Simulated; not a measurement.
Compare A (`NC(O)(F)[SiH2]O`) with its isomer B (`NC(O)(O)[SiH2]F`).

Gas-phase electronic energies from the program, PBE0-D4/def2-TZVP geometries. CCSD(T)/CBS is the MP2 limit (def2-TZVPP, def2-QZVPP) plus CCSD(T) − MP2 in def2-TZVPP, frozen cores. DFT in def2-TZVPP. B3LYP here is the variant with VWN-RPA as its local correlation; programs differ in this. Each species was taken in one conformer, which may not be the lowest.

A:

Z-matrix (Å, degrees):
```
C
O 1 1.392
F 1 1.400 2 107.2
N 1 1.416 2 111.6 3 116.3
Si 1 1.914 2 111.7 3 -116.9
H 2 0.966 1 108.6 3 74.1
H 4 1.016 1 109.8 2 -57.6
H 4 1.012 1 110.2 2 61.7
O 5 1.653 1 106.2 2 38.6
H 5 1.483 1 110.7 2 159.7
H 5 1.483 1 108.8 2 -77.2
H 9 0.958 5 117.3 1 97.1
```

B:

```xyz
12

N    -1.211   -0.747    0.423
C    -0.287    0.241   -0.065
O    -0.463    1.346    0.785
O    -0.480    0.606   -1.406
Si    1.425   -0.574    0.131
F     2.573    0.430   -0.372
H    -2.006   -0.316    0.881
H    -1.512   -1.362   -0.319
H     0.172    2.020    0.524
H    -1.360    1.000   -1.476
H     1.653   -0.828    1.569
H     1.495   -1.816   -0.675
```

Task: Which isomer does CCSD(T)/CBS put lower? Give the gap. (An estimate is asked.)

Result: the program gave: B, by 8.7 kcal/mol.

Task: Give E(B) − E(A) in kcal/mol with HF/def2-TZVPP, B2PLYP, r2SCAN-D4, CCSD(T)/def2-TZVPP, B3LYP, PBE-D4, MP2/def2-TZVPP. (Estimate.)

Result: The calculation gave: HF/def2-TZVPP -7.6, B2PLYP -8.0, r2SCAN-D4 -7.0, CCSD(T)/def2-TZVPP -8.4, B3LYP -7.4, PBE-D4 -7.2, MP2/def2-TZVPP -9.1. None reverses the order clearly.

Largest T1 diagnostic: 0.012.

In def2-TZVPP, CCSD(T) changes the Hartree–Fock value by −0.8 kcal/mol (the triples alone add +0.0 kcal/mol) and MP2 changes it by −1.5 kcal/mol.

Wall times of runs on species here (12 atoms): PBE-D4/def2-TZVPP single point (2 runs), 6 to 7 s each; PBE0-D4/def2-TZVPP single point (2 runs), 8 to 8.5 s each; r2SCAN-D4/def2-TZVPP single point (2 runs), 9.5 to 11 s each; MP2/def2-QZVPP single point (2 runs), 59 s each; PBE0-D4/def2-TZVP relaxation (2 runs), 1.7 to 1.8 min each; CCSD(T)/def2-TZVPP single point (2 runs), 7.5 to 7.6 min each. They ran on 4 threads of Intel Xeon at 2.5 GHz. The hosts were shared, so the times are rough. The program was a development build.
